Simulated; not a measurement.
The polonium ion Po+, configuration [Xe] 4f14 5d10 6p5 (not the ground configuration).

Method: Dirac Kohn-Sham, BLYP, spin-unpolarised, spherical densities, finite nucleus; open shells are shared between the two j in proportion to 2j + 1; Fermi nuclear charge, rms radius 5.5628 fm; computed with a radial shooting solver on a logarithmic mesh with Libxc functionals.

Energy parts (eV):
part                       energy
total                  -605188.69
kinetic                 710125.07
electron-nucleus      -1535237.52
Hartree                 231018.07
exchange-correlation    -11094.31

Orbitals (lengths in bohr, moments of r in powers of bohr; r(max) is where P^2 peaks):
| orbital | occ. | eigenvalue (eV) | r(max) | <r^4> | <r> |
|---|---|---|---|---|---|
| 1s1/2 | 2 | -93055.15 | 0.009479 | 3.139e-07 | 0.01554 |
| 2s1/2 | 2 | -16790.48 | 0.05548 | 0.00004449 | 0.06468 |
| 2p1/2 | 2 | -16149.16 | 0.04040 | 0.00002605 | 0.05291 |
| 2p3/2 | 4 | -13692.39 | 0.04835 | 0.00004324 | 0.06208 |
| 3s1/2 | 2 | -4083.173 | 0.1562 | 0.001600 | 0.1681 |
| 3p1/2 | 2 | -3790.963 | 0.1452 | 0.001378 | 0.1587 |
| 3p3/2 | 4 | -3239.034 | 0.1612 | 0.001999 | 0.1754 |
| 3d3/2 | 4 | -2758.357 | 0.1249 | 0.001300 | 0.1521 |
| 3d5/2 | 6 | -2641.784 | 0.1293 | 0.001452 | 0.1571 |
| 4s1/2 | 2 | -958.1667 | 0.3501 | 0.03447 | 0.3700 |
| 4p1/2 | 2 | -830.1587 | 0.3471 | 0.03605 | 0.3704 |
| 4p3/2 | 4 | -693.1947 | 0.3793 | 0.05127 | 0.4053 |
| 4d3/2 | 4 | -484.5102 | 0.3696 | 0.05789 | 0.4079 |
| 4d5/2 | 6 | -458.9523 | 0.3793 | 0.06418 | 0.4190 |
| 4f5/2 | 6 | -187.5138 | 0.3324 | 0.08914 | 0.4261 |
| 5s1/2 | 2 | -182.8384 | 0.7540 | 0.7700 | 0.8098 |
| 4f7/2 | 8 | -181.5344 | 0.3368 | 0.09418 | 0.4321 |
| 5p1/2 | 2 | -137.6687 | 0.7866 | 1.009 | 0.8586 |
| 5p3/2 | 4 | -110.4275 | 0.8618 | 1.491 | 0.9457 |
| 5d3/2 | 4 | -46.5234 | 0.9804 | 3.677 | 1.144 |
| 5d5/2 | 6 | -43.0299 | 1.009 | 4.220 | 1.183 |
| 6p1/2 | 1.66667 | -16.4786 | 2.015 | 60.02 | 2.342 |
| 6p3/2 | 3.33333 | -13.4015 | 2.259 | 96.31 | 2.635 |

The highest occupied level is 6p3/2 at -13.402 eV. The density falls to 0.001 e/bohr^3 at r = 4.49 bohr.

The run behind this took 0.34 s (wall time) on one thread (processor not recorded).
